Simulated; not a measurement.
The numbers below are computed, except where a source is named.
Species: Zn3+. Configuration: [Ar] 3d9.

Level of theory: Dirac Kohn-Sham, BLYP, spin-unpolarised, spherical densities, finite nucleus; open shells are shared between the two j in proportion to 2j + 1; Fermi nuclear charge, rms radius 3.9283 fm (a radial shooting solver on a logarithmic mesh with Libxc functionals).

Energy parts (eV):
| part | energy |
|---|---|
| total | -48814.756 |
| kinetic | 49725.790 |
| electron-nucleus | -116631.077 |
| Hartree | 20017.260 |
| exchange-correlation | -1926.729 |

Orbitals (lengths in bohr, moments of r in powers of bohr; r(max) is where P^2 peaks):
orbital  occ.  eigenvalue (eV)   r(max)
1s1/2       2        -9568.413  0.03291
2s1/2       2        -1200.764   0.1893
2p1/2       2        -1062.786   0.1501
2p3/2       4        -1038.892   0.1529
3s1/2       2        -170.8221   0.5871
3p1/2       2        -127.0161   0.5851
3p3/2       4        -123.8945   0.5932
3d3/2     3.6         -50.9409   0.5563
3d5/2     5.4         -50.5450   0.5591
4s1/2       0         -35.9569    1.774
4p1/2       0         -27.3005    2.038
4p3/2       0         -27.0202    2.061

The highest occupied level is 3d5/2 at -50.545 eV. Summed over all electrons, <r^2> = 12.79 bohr^2, which gives a Langevin (diamagnetic) susceptibility term of -10.1 x 10^-6 cm^3/mol.

The calculation behind this took 0.14 s on one thread of Arm Neoverse N1. The host was shared with other jobs, which can slow a run.
